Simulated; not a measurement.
Values are calculated unless marked as measured or tabulated.
Problem. Es3+, 96 electrons, occupied as [Rn] 5f10. Code: a radial shooting solver on a logarithmic mesh with Libxc functionals. Model: scalar-relativistic Kohn-Sham, exchange-only r2SCAN, spin-polarised, spherical densities, finite nucleus; open shells are filled with parallel spins first (spin-orbit coupling, left out, can overturn this in heavy ions); meta-GGA in the generalised Kohn-Sham scheme; Fermi nuclear charge, rms radius 5.85 fm (estimated from 0.836 A^(1/3) + 0.57 fm). Some entries of the table are withheld. Estimate them.

orbital  occ.  eigenvalue (Ry)  <r> (bohr)
1s down     1        -10228.58     0.01220
1s up       1        -10228.58     0.01220
2s down     1        -1973.093     0.05114
2s up       1        -1973.093     0.05114
2p up       3        -1593.592     0.04873
2p down     3        -1593.592     0.04873
3s up       1        -512.4746      0.1321
3s down     1        -512.4127      0.1321
3p up       3        -408.5774      0.1381
3p down     3        -408.5115      0.1381
3d up       5        -328.1549      0.1263
3d down     5        -328.1045      0.1263
4s up       1        -138.2177      0.2839
4s down     1        -138.1889      0.2840
4p up       3        -104.2700      0.3089
4p down     3        -104.2522      0.3089
4d up       5        -73.46173      0.3195
4d down     5        -73.43852      0.3195
4f up       7        -42.16546      0.3101
4f down     7        -42.11396      0.3101
5s up       1        -33.39950      0.5809
5s down     1        -33.22068      0.5794
5p up       3        -22.65235      0.6567
5p down     3        -22.40695      0.6549
5d up       5        -12.13640         (1)
5d down     5        -11.84655         (2)
6s up       1              (3)       1.265
6s down     1              (4)       1.279
6p up       3         -3.87541       1.561
6p down     3         -3.73233       1.586
5f up       7         -2.49765       1.080
5f down     3         -2.22637       1.106

Solution. 
(1) 5d up <r> (bohr): 0.7577
(2) 5d down <r> (bohr): 0.7563
(3) 6s up eigenvalue (Ry): -6.49088
(4) 6s down eigenvalue (Ry): -6.26874

Run time: the run behind this took 0.43 s on one thread (processor not recorded).
